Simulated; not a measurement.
Reaction (ligand exchange at a Ge–C bond): `[SiH3][C](=S)[GeH3]` + `C[SiH2]O` → `C[SiH2][O][GeH3]` + `[SiH3]C=S`

Computed with an electronic-structure code on PBE0-D4/def2-TZVP structures; ΔE is electronic, products minus reactants. CCSD(T)/CBS adds triple-zeta CCSD(T) − MP2 to the extrapolated MP2 energy (def2 sets, frozen cores). This one scheme is used for every species. For Ge outer-core shells are correlated without core-valence functions, which leaves a few kJ/mol of doubt a bond. Scalar relativity is left out up to krypton. Each species was taken in one conformer, which may not be the lowest.

```csv
species,CCSD(T)/CBS(def2) energy (Eh)
`[SiH3][C](=S)[GeH3]`,-2804.57728
`C[SiH2]O`,-405.96945
`C[SiH2][O][GeH3]`,-2483.29571
`[SiH3]C=S`,-727.26865
```

(1) Work out ΔE.

Largest T1 diagnostic among the species: 0.015.

## Answers

(1) ΔE = (-2483.29571) + (-727.26865) − (-2804.57728) − (-405.96945) = -0.01763 Eh = -46.3 kJ/mol.

In def2-TZVPP, CCSD(T) changes the Hartree–Fock value by +27.2 kJ/mol (the triples alone add +4.2 kJ/mol) and MP2 changes it by +31.2 kJ/mol. The D4 term adds +4.3 kJ/mol with B3LYP and +2.2 kJ/mol with PBE0; it sums over pairs of atoms, weighted by their polarisabilities, and B3LYP, whose exchange is more repulsive, gets the larger term. From PBE to PBE0 (25 % exact exchange), in def2-TZVPP and without D4, ΔE moves by −5.1 kJ/mol.

B3LYP here is the variant with VWN-RPA as its local correlation; programs differ in this.

Wall-clock times of runs on species here (7 to 12 atoms): PBE0-D4/def2-TZVPP single point (4 runs), 2.4 to 4 s each; PBE0-D4/def2-TZVP relaxation (4 runs), 23 to 46 s each; CCSD(T)/def2-TZVPP single point (4 runs), 22 s to 4 min each; PBE0-D4/def2-TZVP vibrational analysis (3 runs), 59 s to 2.5 min each. They ran on 2 to 4 threads of Arm Neoverse V1 or Arm Neoverse V2 (where recorded). Some hosts were shared, so the times are rough. The program was a development build.
